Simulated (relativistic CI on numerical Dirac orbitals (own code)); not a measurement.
**Calculated levels, Cm IX**

Computed by Dirac-Coulomb-Breit CI, KLI orbitals optimised for each configuration, a model potential for QED, unscaled Slater integrals (own radial code, finite nucleus).

Configuration list (outside the closed core [Xe] 4f14 5d10): 5f5 6s2 6p3, 5f4 6s 6p5. The list is cut by size and lacks configurations that can hold low levels.

```csv
No.,Configuration,Term,J,E (cm⁻¹),%,Landé g,jj configuration (%)
41,5f5 6s2 6p3,5H,3,37964.2,18,1.142,5f5/2^3 5f7/2^2 6p3/2 (46)
42,5f5 6s2 6p3,5F,5,38255.0,12,1.129,5f5/2^4 5f7/2 6p3/2 (45)
43,5f5 6s2 6p3,5G,6,38862.7,15,1.110,5f5/2^3 5f7/2^2 6p3/2 (54)
44,5f5 6s2 6p3,3L,9,39446.4,12,1.075,5f5/2^4 5f7/2 6p3/2 (59)
45,5f5 6s2 6p3,5F,3,39463.1,21,1.050,5f5/2^3 5f7/2^2 6p3/2 (52)
46,5f5 6s2 6p3,5P,1,39587.9,24,1.731,5f5/2^4 5f7/2 6p3/2 (44)
47,5f5 6s2 6p3,5F,5,39769.1,19,1.330,5f5/2^3 5f7/2^2 6p3/2 (44)
48,5f5 6s2 6p3,7H,7,40686.2,11,1.095,5f5/2^4 5f7/2 6p3/2 (48)
49,5f5 6s2 6p3,5I,7,41386.5,14,1.097,5f5/2^3 5f7/2^2 6p3/2 (60)
50,5f5 6s2 6p3,7F,4,41703.8,15,1.224,5f5/2^4 5f7/2 6p3/2 (43)
51,5f5 6s2 6p3,3F,2,41890.6,17,0.952,5f5/2^4 5f7/2 6p3/2 (52)
52,5f5 6s2 6p3,5H,3,41933.5,27,0.912,5f5/2^3 5f7/2^2 6p3/2 (53)
53,5f5 6s2 6p3,5K,6,42097.1,15,0.946,5f5/2^4 5f7/2 6p3/2 (47)
54,5f5 6s2 6p3,7F,5,42467.5,11,1.178,5f5/2^3 5f7/2^2 6p3/2 (38)
55,5f5 6s2 6p3,5H,4,42653.0,19,0.893,5f5/2^3 5f7/2^2 6p3/2 (39)
56,5f5 6s2 6p3,5G,5,42871.8,11,1.163,5f5/2^4 5f7/2 6p3/2 (48)
57,5f5 6s2 6p3,5M,9,42883.8,17,1.085,5f5/2^3 5f7/2^2 6p3/2 (59)
58,5f5 6s2 6p3,5K,6,42998.2,12,1.035,5f5/2^4 5f7/2 6p3/2 (42)
59,5f5 6s2 6p3,5K,8,43519.5,16,1.098,5f5/2^4 5f7/2 6p3/2 (45)
60,5f5 6s2 6p3,5K,5,43583.4,22,0.867,5f5/2^3 5f7/2^2 6p3/2 (49)
61,5f5 6s2 6p3,5G,3,43994.6,15,1.189,5f5/2^3 5f7/2^2 6p3/2 (41)
62,5f5 6s2 6p3,5K,7,44047.2,16,1.064,5f5/2^4 5f7/2 6p3/2 (41)
63,5f5 6s2 6p3,5I,4,44132.7,30,0.899,5f5/2^3 5f7/2^2 6p3/2 (56)
64,5f5 6s2 6p3,5H,6,44817.1,14,1.099,5f5/2^4 5f7/2 6p3/2 (46)
65,5f5 6s2 6p3,5F,2,45185.3,19,1.067,5f5/2^3 5f7/2^2 6p3/2 (51)
66,5f5 6s2 6p3,7M,10,45202.3,25,1.089,5f5/2^3 5f7/2^2 6p3/2 (73)
67,5f5 6s2 6p3,5I,8,45280.0,15,1.111,5f5/2^3 5f7/2^2 6p3/2 (76)
68,5f5 6s2 6p3,5H,7,45762.3,20,1.188,5f5/2^3 5f7/2^2 6p3/2 (55)
69,5f5 6s2 6p3,5G,2,45952.5,35,0.750,5f5/2^3 5f7/2^2 6p3/2 (51)
70,5f5 6s2 6p3,5H,4,46132.0,16,1.025,5f5/2^3 5f7/2^2 6p3/2 (66)
71,5f5 6s2 6p3,5F,1,46662.8,38,0.347,5f5/2^3 5f7/2^2 6p3/2 (67)
72,5f5 6s2 6p3,5K,5,46970.3,18,1.037,5f5/2^3 5f7/2^2 6p3/2 (48)
73,5f5 6s2 6p3,5G,3,47125.6,13,1.304,5f5/2^3 5f7/2^2 6p3/2 (40)
74,5f5 6s2 6p3,5I,5,48052.7,12,1.109,5f5/2^3 5f7/2^2 6p3/2 (51)
75,5f5 6s2 6p3,7H,8,48125.1,22,1.172,5f5/2^3 5f7/2^2 6p3/2 (47)
76,5f5 6s2 6p3,7F,6,48486.8,17,1.154,5f5/2^3 5f7/2^2 6p3/2 (55)
77,5f5 6s2 6p3,5G,3,48490.7,19,1.018,5f5/2^3 5f7/2^2 6p3/2 (40)
78,5f5 6s2 6p3,5F,4,48783.7,13,1.230,5f5/2^3 5f7/2^2 6p3/2 (43)
79,5f5 6s2 6p3,5L,6,48844.4,17,1.086,5f5/2^3 5f7/2^2 6p3/2 (51)
80,5f5 6s2 6p3,5L,10,48987.0,25,1.140,5f5/2^3 5f7/2^2 6p3/2 (55)
81,5f5 6s2 6p3,7M,11,49246.3,29,1.128,5f5/2^3 5f7/2^2 6p3/2 (46)
82,5f5 6s2 6p3,5G,2,49468.1,19,1.012,5f5/2^3 5f7/2^2 6p3/2 (50)
83,5f5 6s2 6p3,5G,4,50036.1,14,1.169,5f5/2^3 5f7/2^2 6p3/2 (44)
84,5f5 6s2 6p3,7H,8,50247.0,17,1.163,5f5/2^3 5f7/2^2 6p3/2 (41)
85,5f5 6s2 6p3,5F,1,50369.4,21,1.111,5f5/2^3 5f7/2^2 6p3/2 (45)
```

Energies count from the lowest computed level. Filled j subshells are mostly left out of the jj labels.

The mean weight of the leading LS term, summed over parents, in these 45 levels is 18 %, and that of the leading jj configuration (from the same eigenvectors) 50 %, so jj coupling describes them better and the LS labels are nominal.

At this charge configurations can still be misplaced by up to about 7 % of their energy. Terms inside the open d or f shell come out 10 to 20 % too wide with unscaled integrals. Levels and lines within the n = 5 or 6 shells can be off by up to 10 % or somewhat more, and those that change n by about 2 %, since core polarisation is missing.

LS names give the leading component of a level, which can be under half, so a name can repeat, a term be missing and a line seem to break the LS rules.

Run time: the calculation behind this took 21 s of wall time on one thread (processor not recorded).
